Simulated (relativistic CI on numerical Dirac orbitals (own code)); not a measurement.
## Inner-shell lines of S9+

Computed by Dirac-Coulomb-Breit CI, KLI orbitals optimised for each configuration, QED by a radiative potential, unscaled Slater integrals (own radial code, finite nucleus).

CI space: 1s2.2s2.2p3, 1s.2s2.2p4, 1s.2s2.2p3.3p, 1s2.2s.2p4, 1s.2s.2p5, 1s.2s.2p4.3p. Levels of other configurations are missing.

The table holds the strongest lines. The upper levels have an inner-shell vacancy. Auger decay, open to those above the ionisation limit, is not computed, and radiative decays to configurations outside the model are missing too. Absolute energies can be off by a few tenths of a per cent, and with unscaled integrals term splittings come out 10 to 25 % too wide, so close lines can change order. LS names give the leading component, which can be well under half, for lower levels too. Brackets number the levels in order of energy.

```tsv
λ (Å)	Upper	Lower	A (s⁻¹)	gA (s⁻¹)
5.30054	1s.2s.2p5 2P°_3/2 [25]	1s2.2s.2p4 2S_1/2 [11]	1.53e+13	6.11e+13
5.28792	1s.2s2.2p4 2D_5/2 [17]	1s2.2s2.2p3 2P°_3/2 [5]	1.56e+13	9.36e+13
5.28386	1s.2s.2p5 2P°_3/2 [27]	1s2.2s.2p4 2P_3/2 [12]	3.74e+13	1.50e+14
5.28185	1s.2s2.2p4 2P_3/2 [19]	1s2.2s2.2p3 2P°_3/2 [5]	2.66e+13	1.06e+14
5.2796	1s.2s2.2p4 2P_1/2 [20]	1s2.2s2.2p3 2P°_1/2 [4]	3.49e+13	6.97e+13
5.27753	1s.2s.2p5 4P°_5/2 [22]	1s2.2s.2p4 4P_3/2 [7]	1.69e+13	1.02e+14
5.27667	1s.2s2.2p4 4P_5/2 [14]	1s2.2s2.2p3 4S°_3/2 [1]	2.83e+13	1.70e+14
5.27637	1s.2s.2p5 2P°_3/2 [25]	1s2.2s.2p4 2D_5/2 [10]	6.96e+13	2.78e+14
5.27628	1s.2s.2p5 4P°_3/2 [23]	1s2.2s.2p4 4P_1/2 [8]	2.35e+13	9.40e+13
5.27561	1s.2s.2p5 4P°_5/2 [22]	1s2.2s.2p4 4P_5/2 [6]	3.93e+13	2.36e+14
5.27484	1s.2s.2p5 2P°_1/2 [26]	1s2.2s.2p4 2D_3/2 [9]	8.23e+13	1.65e+14
5.27398	1s.2s2.2p4 4P_3/2 [15]	1s2.2s2.2p3 4S°_3/2 [1]	2.83e+13	1.13e+14
5.27358	1s.2s.2p5 4P°_1/2 [24]	1s2.2s.2p4 4P_3/2 [7]	4.68e+13	9.36e+13
5.27338	1s.2s.2p5 4P°_3/2 [23]	1s2.2s.2p4 4P_5/2 [6]	2.53e+13	1.01e+14
5.27285	1s.2s2.2p4 4P_1/2 [16]	1s2.2s2.2p3 4S°_3/2 [1]	2.82e+13	5.65e+13
5.2712	1s.2s2.2p4 2D_5/2 [17]	1s2.2s2.2p3 2D°_5/2 [3]	4.04e+13	2.43e+14
5.27087	1s.2s2.2p4 2D_3/2 [18]	1s2.2s2.2p3 2D°_3/2 [2]	5.14e+13	2.06e+14
5.26516	1s.2s2.2p4 2P_3/2 [19]	1s2.2s2.2p3 2D°_5/2 [3]	7.24e+13	2.89e+14
5.26316	1s.2s2.2p4 2P_1/2 [20]	1s2.2s2.2p3 2D°_3/2 [2]	6.58e+13	1.32e+14
5.26203	1s.2s2.2p4 2S_1/2 [21]	1s2.2s2.2p3 2P°_3/2 [5]	4.58e+13	9.17e+13
```

The run behind this took 0.27 s of wall time on one thread (processor not recorded).
